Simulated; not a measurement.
Reactions of FH5OSSi2, SMILES `O[SiH2]S[SiH2]F`.

Computed with an electronic-structure code on PBE0-D4/def2-TZVP structures; ΔE is electronic, products minus reactants. CCSD(T)/CBS adds triple-zeta CCSD(T) − MP2 to the extrapolated MP2 energy (def2 sets, frozen cores). This one scheme is used for every species, atoms too. DFT in def2-TZVPP. Open shells (•) are unrestricted, without spin–orbit coupling. Spin–orbit coupling would lower the free atoms: a little for F, O, S, Si. One conformer a species, not always the lowest.

| reaction | PBE0-D4 (kcal/mol) | CCSD/CBS(def2) (kcal/mol) |
| --- | --- | --- |
| `O[SiH2]S[SiH2]F` + `N=C(N)S` → `N=C(S)N[SiH2]F` + `O[SiH2]S` | 1.9 | -0.5 |
| `O[SiH2]S[SiH2]F` + SiH₄ → `O[SiH2]S[SiH2][SiH3]` + H–F | 28.6 | 33.3 |
| `O[SiH2]S[SiH2]F` + `C[SiH2]O` → `C[SiH2]O[SiH2]F` + `O[SiH2]S` | -12.8 | -16.3 |
| `O[SiH2]S[SiH2]F` + `C[SiH](F)S` → `F[SiH2][SiH](F)S` + `CS[SiH2]O` | 34.0 | 36.3 |
| `O[SiH2]S[SiH2]F` → `O[SiH2][S]`• + `F[SiH2]`• | 93.8 | 94.9 |
| `O[SiH2]S[SiH2]F` + CH₃OH → `CO[SiH2]S[SiH2]F` + H₂O | 0.6 | 0.1 |
| `O[SiH2]S[SiH2]F` → `O[SiH2]S` + `F[SiH]` | 67.9 | 64.5 |
| `O[SiH2]S[SiH2]F` → F• + 5 H• + O• + S• + 2 Si• | 819.8 | 824.8 |
| `O[SiH2]S[SiH2]F` + CH₃OH → `CO[SiH2]S[SiH2]O` + H–F | 6.1 | 7.1 |
| `O[SiH2]S[SiH2]F` + H₂ → `O[SiH2]S[SiH3]` + H–F | 26.1 | 27.4 |

**Question.** Give the CCSD(T)/CBS values in the same order. (Estimate.)

**Answer.** Computed: -0.2, 32.2, -15.3, 36.1, 97.5, -0.2, 65.4, 836.5, 6.0, 27.7 kcal/mol.

Largest T1 diagnostic: 0.015, for `F[SiH]`.

Wall times of runs on species here (2 to 14 atoms): PBE0-D4/def2-TZVPP single point (21 runs), 0.05 to 8 s each on 2 to 4 threads, plus one NVIDIA H100 GPU for 2 of the runs; PBE0-D4/def2-TZVP vibrational analysis (16 runs), 0.15 s to 4.7 min each on 2 to 4 threads. They ran on various AMD EPYC, Arm Neoverse and Intel Xeon processors (where recorded). Some hosts and some GPUs were shared, so the times are rough. The program was a development build.
